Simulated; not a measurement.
Species: Po LXXI. Configuration: [Ne] 3s2 3p2.

Calculated with a radial shooting solver on a logarithmic mesh with Libxc functionals: scalar-relativistic Kohn-Sham, exchange-only LDA, spin-polarised, spherical densities, point nucleus; open shells are filled with parallel spins first (spin-orbit coupling, left out, can overturn this in heavy ions).

Energy parts (hartree):
part                   energy
total             -16025.1913
kinetic            18950.0337
electron-nucleus  -36102.1455
Hartree             1296.2008
exchange            -169.2803

Orbitals (lengths in bohr, moments of r in powers of bohr; r(90%) holds 90 % of the orbital's charge):
orbital,occ.,eigenvalue (hartree),<r>,<r^2>,r(90%)
1s up,1,-3655.915,0.01553,0.0003352,0.0285
1s down,1,-3655.545,0.01553,0.0003351,0.0285
2s up,1,-838.4817,0.06469,0.004958,0.100
2s down,1,-838.1549,0.06467,0.004955,0.100
2p up,3,-749.0256,0.05885,0.004225,0.0958
2p down,3,-748.6290,0.05884,0.004223,0.0958
3s up,1,-339.3940,0.1565,0.02795,0.228
3s down,1,-338.2563,0.1566,0.02798,0.228
3p up,2,-313.3532,0.1555,0.02798,0.231
3p down,0,-312.2211,0.1556,0.02802,0.231

The highest occupied level is 3p up at -8526.8 eV. For comparison, the ionisation energy in NIST's Atomic Spectra Database is 9050 eV (theoretical). In exact Kohn-Sham theory the highest level is minus the ionisation energy; the functional's error, spin-orbit coupling or QED terms that a run lacks, the filling of open shells and the uncertainty of a tabulated value can all part the two. The density falls to 0.001 e/bohr^3 at r = 0.48 bohr. Summed over all electrons, <r^2> = 0.1478 bohr^2, which gives a Langevin (diamagnetic) susceptibility term of -0.117 x 10^-6 cm^3/mol. Spin moment in Bohr magnetons: 2.

Time and hardware: the calculation behind this took 0.11 s of wall time on one thread (processor not recorded).
